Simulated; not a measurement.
Question: The mean radii <r> (bohr) of the occupied orbitals of an atom or ion are listed with their occupations. Method: Dirac Kohn-Sham, PBE, spin-unpolarised, spherical densities, point nucleus; computed with a radial shooting solver on a logarithmic mesh with Libxc functionals.

orbital  occ.      <r>
1s1/2       2  0.01237
2s1/2       2  0.05106
2p1/2       2  0.04099
2p3/2       4  0.05209
3s1/2       2   0.1334
3p1/2       2   0.1249
3p3/2       4   0.1448
3d3/2       4   0.1244
3d5/2       6   0.1301
4s1/2       2   0.2884
4p1/2       2   0.2858
4p3/2       4   0.3240
4d3/2       4   0.3182
4d5/2       6   0.3293
4f5/2       6   0.3132
4f7/2       8   0.3185
5s1/2       2   0.5894
5p1/2       2   0.6088
5p3/2       4   0.6893
5d3/2       4   0.7571
5d5/2       6   0.7847
6s1/2       2    1.290
6p1/2       2    1.429
6p3/2       4    1.668
5f5/2       6    1.114
5f7/2       3    1.147

Name the element and its charge. Open shells, if any, fill j = l - 1/2 first.

Answer: Z = 98, californium, charge +3: Cf3+ in [Rn] 5f9. The 1s radius gives Z: for a bare nucleus <r> = (2 gamma + 1)/(2Z) with gamma = sqrt(1 - (Z/c)^2), 0.01223 bohr for Z = 98, and screening makes it slightly larger (0.01237 here). The occupations add up to 95, and the charge is Z minus that.

Run time: the calculation behind this took 0.33 s on one thread of Intel Xeon Platinum 8259CL. The host was shared with other jobs.
